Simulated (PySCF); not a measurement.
HLiO, charge +1, doublet, at a GFN2-xTB geometry (such geometries of metal compounds can be far from the true shape) (a state made from the parent by changing its charge; the spin is typed, not shown lowest).

The PySCF input:
```python
from pyscf import gto, scf, dft, solvent

mol = gto.M(
    atom='''
Li   -0.000000   -0.000000   -1.424971
O     0.000000    0.000000    0.366639
H     0.000000    0.000000    1.341799
''',
    basis='6-31g',
    charge=1,
    spin=1,
    verbose=3,
)

mf = dft.UKS(mol)
mf.xc = 'b3lyp'
mf = mf.PCM()
mf.with_solvent.method = 'IEF-PCM'
mf.with_solvent.eps = 46.826
mf.kernel()
mf.analyze()
```

Q: What does this run give for the HOMO energy, number of basis functions, nuclear repulsion energy, <S^2>, total energy?

A: 
```
Item                               Value
-------------------------  -------------
HOMO energy                    -10.30 eV
number of basis functions             20
nuclear repulsion energy      12.0038 Eh
<S^2>                              0.752
total energy               -83.151305 Ha
```

These values belong to the state on which the SCF converged, which isn't shown to be the lowest.
